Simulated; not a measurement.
Values are calculated unless marked as measured or tabulated.
At XL, 46 electrons, occupied as [Kr] 4d10.

Level of theory: Dirac Kohn-Sham, exchange-only PBE, spin-unpolarised, spherical densities, finite nucleus; Fermi nuclear charge, rms radius 5.5391 fm (a radial shooting solver on a logarithmic mesh with Libxc functionals).

Energy parts (eV):
| part | energy |
|---|---|
| total | -599336.02 |
| kinetic | 710976.44 |
| electron-nucleus | -1446644.51 |
| Hartree | 145733.06 |
| exchange | -9401.01 |

Orbitals (lengths in bohr, moments of r in powers of bohr; <r^-3> diverges for s and p1/2; r(90%) holds 90 % of the orbital's charge):
orbital  occ.  eigenvalue (eV)  <r^-3>  <1/r>  r(90%)  small-component weight
1s1/2       2        -97308.91       -  107.1  0.0281                1.06e-01
2s1/2       2        -18971.97       -  26.66   0.100                2.46e-02
2p1/2       2        -18314.74       -  26.63  0.0872                2.47e-02
2p3/2       4        -15716.40   26560  20.80  0.0995                2.15e-02
3s1/2       2        -5859.631       -  9.826   0.242                8.44e-03
3p1/2       2        -5563.670       -  9.734   0.234                8.38e-03
3p3/2       4        -4970.009    6472  8.215   0.256                7.47e-03
3d3/2       4        -4489.218    1136  8.095   0.230                7.32e-03
3d5/2       6        -4364.421   913.1  7.767   0.237                7.08e-03
4s1/2       2        -2468.854       -  4.504   0.485                3.41e-03
4p1/2       2        -2338.323       -  4.419   0.486                3.34e-03
4p3/2       4        -2160.652    1987  3.904   0.522                3.03e-03
4d3/2       4        -1951.741   339.7  3.771   0.519                2.87e-03
4d5/2       6        -1915.434   269.5  3.660   0.528                2.80e-03

The highest occupied level is 4d5/2 at -1915.4 eV. The electron density at the nucleus is 3.502e+06 e/bohr^3.

Time and hardware: the calculation behind this took 0.1 s of wall time on one thread (processor not recorded).
